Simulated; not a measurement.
An input meant for GaCl2Br (GaBrCl2) (charge 0, singlet; atoms displaced at random, 0.15 Å in each coordinate).

```yaml
crystal:
  periodic: [false, false, false]
  atoms:
    - {symbol: Ga, position_ang: [0.229895, -0.092251, 0.145187]}
    - {symbol: Cl, position_ang: [2.036166, -0.094656, 0.295821]}
    - {symbol: Cl, position_ang: [-1.045346, -1.537501, 0.060986]}
    - {symbol: Br, position_ang: [-1.045346, -1.837501, 0.060986]}
basis:
  gaussian: {orbitals: def2-TZVP}
hamiltonian: {xc: {name: r2SCAN50}, dispersion: d4, pseudopotentials: {relativity: scalar}}
scf: {lower_state_search: full}
output: {forces: true}
```

```sh
$ dft run in.yaml --threads 4 --pin off --events-out ev --progress --plain --max-ram 3916MiB
```

Shortened log:

```
Functional definition: r2SCAN50
  name "r2SCAN50"
  cite "Bursch, Neugebauer, Ehlert & Grimme, J. Chem. Phys. 156, 134105 (2022) doi:10.1063/5.0086040"
  cite "Furness, Kaplan, Ning, Perdew & Sun, J. Phys. Chem. Lett. 11, 8208 (2020) doi:10.1021/acs.jpclett.0c02405"
  cite "Furness, Kaplan, Ning, Perdew & Sun, J. Phys. Chem. Lett. 11, 9248 (2020) doi:10.1021/acs.jpclett.0c03077"
  parent r2scan
  parameter a = 0.5
  parameter k0 = 0.174
  parameter k1 = 0.065
  parameter a1 = 4.9479
  exchange = (1 - a)*r2scan_x(k0 = k0, k1 = k1, a1 = a1) + a*exact_x
  correlation = r2scan_c
1486 factors; their error is unknown
mean field evaluation 1: about -143900.1153 eV, gradient 2.6e2 eV
mean field evaluation 2: about -143434.2665 eV, gradient 4.3e2 eV
mean field evaluation 4: about -143915.2596 eV, gradient 1.6e2 eV
mean field evaluation 8: about -143979.8331 eV, gradient 2.7e0 eV
mean field evaluation 16: about -143979.8481 eV, gradient 1.7e-1 eV
mean field evaluation 32: about -143981.6933 eV, gradient 2.5e-5 eV
mean field evaluation 64: about -143935.7599 eV, gradient 1.7e2 eV
mean field evaluation 96: about -143954.4952 eV, gradient 1.7e1 eV
a density is far from that of the atoms, so the factors are made again for it
1206 factors; integrals over basis functions are off by at most 1.1e-3 eV
mean field -143981.76565707 eV, -5291.2322935512 hartree, gradient 1.5e-5 eV, S^2 0.000000; 0 other end points of the search recorded, 0 dependent functions left out
the calculation of the forces begins
reference -143981.76566230 eV, -5291.2322937436 hartree; 50, 50 occupied and 120, 120 virtual orbitals, 1206 factors
Total energy: -143981.82015313 eV, -5291.2342962446 hartree
Relativity: scalar
Atom 0 at     0.229895    -0.092251     0.145187 Å, force    -4.920028     1.313804    -0.883430 eV/Å
Atom 1 at     2.036166    -0.094656     0.295821 Å, force     9.727337     1.021846     0.972456 eV/Å
Atom 2 at    -1.045346    -1.537501     0.060986 Å, force   -11.807726 36898.344666     0.658518 eV/Å
Atom 3 at    -1.045346    -1.837501     0.060986 Å, force     7.000417 -36900.680317    -0.747544 eV/Å
Dipole moment:     0.109578     1.306194     0.050415 e Å
```

In this input one atom was put on top of another. The calculation finished and met its thresholds. The result belongs to that input, not to the species as meant.

The calculation behind this (4 atoms in its input) took 56 s on 4 threads of Arm Neoverse V2. The host was shared, so the time is rough. The program was a development build.
